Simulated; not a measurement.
Q: These are the eigenvalues of the occupied orbitals of an atom or ion with whole-number occupations (eV). Method: Dirac Kohn-Sham, PBEsol, spin-unpolarised, spherical densities, point nucleus; computed with a radial shooting solver on a logarithmic mesh with Libxc functionals.

orbital  eigenvalue
1s1/2     -161775.2
2s1/2     -31882.36
2p1/2     -30836.93
2p3/2     -23247.35
3s1/2     -8380.633
3p1/2     -7912.518
3p3/2     -6103.973
3d3/2     -5416.820
3d5/2     -5085.095
4s1/2     -2304.663
4p1/2     -2087.401
4p3/2     -1585.697
4d3/2     -1258.413
4d5/2     -1172.566
4f5/2     -741.3835
4f7/2     -716.8660
5s1/2     -560.4817
5p1/2     -468.6371
5p3/2     -332.7321
5d3/2     -202.3139
5d5/2     -182.5994
6s1/2      -94.3738
6p1/2      -65.3943
6p3/2      -42.4450
5f5/2      -35.4311
5f7/2      -32.0942
7s1/2      -14.5813
6d3/2      -12.9562
6d5/2      -11.5381
7p1/2       -9.2249
7p3/2       -6.9998

Which element is it, and in what charge state? The configuration may be excited. Open shells, if any, are shared by 2j + 1.

A: Z = 105, dubnium, charge +1: Db+ in [Rn] 5f14 6d2 7s1 7p1. The list shows which subshells hold electrons but not how many an open one holds; the 1s level, -5945.1 hartree, gives Z - s = 109.0 by -(Z - s)^2/2, which with screening and relativity narrows Z to a few neighbours, and the depths of the outer levels then fix element, charge and occupations together.

The run behind this took 0.25 s (wall time) on one thread (processor not recorded).
